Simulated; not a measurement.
Species: the nickel ion Ni+. Configuration: [Ar] 3d8 4s1 (not the ground configuration). All-electron calculation, Dirac Kohn-Sham, BLYP, spin-unpolarised, spherical densities, finite nucleus; open shells fill j = l - 1/2 first; Fermi nuclear charge, rms radius 3.7757 fm. Program: a radial shooting solver on a logarithmic mesh with Libxc functionals.

Spin-orbit splittings of the eigenvalues, e(l+1/2) - e(l-1/2), with zeta = 2 splitting/(2l+1) and mean radii in bohr:

| shell | occ. | splitting (eV) | zeta (eV) | <r> j=l-1/2 | <r> j=l+1/2 |
|---|---|---|---|---|---|
| 2p | 6 | 17.50 | 11.67 | 0.2131 | 0.2163 |
| 3p | 6 | 2.213 | 1.476 | 0.7721 | 0.7822 |
| 3d | 8 | 0.2420 | 0.09680 | 0.9895 | 0.9963 |

Cost: the run behind this took 0.14 s of wall time on one thread (processor not recorded).
